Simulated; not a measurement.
Program: an electronic-structure code.

Input file:

```yaml
accuracy: low
crystal:
  lattice:
    - [7.53, 0.0, 0.0]
    - [-3.765, 6.521171, 0.0]
    - [0.0, 0.0, 11.0]
  atoms:
    - { symbol: B, position: [7.68e-05, -0.00560624, 0.08757214] }
    - { symbol: "N", position: [0.2269147, 0.11578276, 0.08475165] }
    - { symbol: B, position: [0.00446603, 0.3264964, 0.09274665] }
    - { symbol: "N", position: [0.22590236, 0.44505578, 0.09404745] }
    - { symbol: B, position: [0.0103442, 0.66372368, 0.08296491] }
    - { symbol: "N", position: [0.23321625, 0.78444226, 0.07083469] }
    - { symbol: B, position: [0.34347457, 0.0087063, 0.06960818] }
    - { symbol: "N", position: [0.56044767, 0.11386641, 0.06985357] }
    - { symbol: B, position: [0.33373993, 0.33321881, 0.0897408] }
    - { symbol: "N", position: [0.56115207, 0.44149827, 0.08642462] }
    - { symbol: B, position: [0.34115737, 0.66799869, 0.07875687] }
    - { symbol: "N", position: [0.56275426, 0.77712418, 0.07605438] }
    - { symbol: B, position: [0.66559514, -0.00196098, 0.07502156] }
    - { symbol: "N", position: [0.8862015, 0.10383024, 0.09159028] }
    - { symbol: B, position: [0.67303783, 0.33320903, 0.08016716] }
    - { symbol: "N", position: [0.89514874, 0.44148468, 0.08994893] }
    - { symbol: B, position: [0.67666761, 0.66867418, 0.08211529] }
    - { symbol: "N", position: [0.89584485, 0.7716483, 0.08959027] }
    - { symbol: Cl, position: [-0.03596929, 0.62666954, 0.46357023] }
    - { symbol: H, position: [0.00331152, 0.52581069, 0.37006693] }
basis:
  ecutwfc: 420.0
kpoints:
  mp_grid: { grid: [2, 2, 1] }
hamiltonian:
  xc: pbe
scf:
  occupations: { method: fermi_dirac, width: 0.02 }
  lower_state_search: "off"
  max_iter: 100
md:
  timestep: -0.5
  n_steps: 25
  ensemble: nve
  temperature: 600.0
  initial_velocities: maxwell_boltzmann
  seed: 333794
```

Command:

```bash
$ dft run input.yaml --threads 1 --pin off --max-ram 3072MiB --backend cpu --events-out ev --progress --plain --runs-dir out
```

What does the program answer?

The program refused the input.

```
Error: invalid value for `md.timestep`: must be finite and > 0; got -0.5 fs
```

Time and hardware: the PBE dynamics run behind this (20 atoms in its input) lasted 0.03 s of wall time on one thread of Intel Xeon Platinum 8259CL (Skylake/Cascade Lake). The host was shared, and the program was a development build.
